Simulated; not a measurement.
The numbers below are computed, except where a source is named.
Cf, configuration [Rn] 5f11 7s1 (not the ground configuration).

Level of theory: scalar-relativistic Kohn-Sham, PBE, spin-unpolarised, spherical densities, finite nucleus; Fermi nuclear charge, rms radius 5.84 fm (estimated from 0.836 A^(1/3) + 0.57 fm) (a radial shooting solver on a logarithmic mesh with Libxc functionals).

Energy parts (hartree):
| part | energy |
|---|---|
| total | -32912.8973 |
| kinetic | 39783.8796 |
| electron-nucleus | -84327.0925 |
| Hartree | 12160.4368 |
| exchange-correlation | -530.1211 |

Orbitals (lengths in bohr, moments of r in powers of bohr; <r^-3> diverges for s and p1/2):
\begin{tabular}{lrrr}
orbital & occ. & eigenvalue (hartree) & <r^-3> \\ \hline
1s & 2 & -4978.860 & - \\
2s & 2 & -954.1197 & - \\
2p & 6 & -774.0589 & 62450 \\
3s & 2 & -245.5678 & - \\
3p & 6 & -196.3004 & 15530 \\
3d & 10 & -157.5681 & 1623 \\
4s & 2 & -64.66481 & - \\
4p & 6 & -48.60872 & 4223 \\
4d & 10 & -33.86103 & 407.2 \\
4f & 14 & -18.75672 & 93.37 \\
5s & 2 & -14.57231 & - \\
5p & 6 & -9.46248 & 1069 \\
5d & 10 & -4.47678 & 85.88 \\
6s & 2 & -1.92131 & - \\
6p & 6 & -0.77388 & 149.6 \\
7s & 1 & -0.11293 & - \\
5f & 11 & -0.00574 & 8.951 \\
\end{tabular}

The highest occupied level is 5f at -0.156 eV. The electron density at the nucleus is 1.149e+07 e/bohr^3 (large components only). The density falls to 0.001 e/bohr^3 at r = 4.75 bohr.

Time and hardware: the calculation behind this needed 1.1 s of wall time on one thread (processor not recorded).
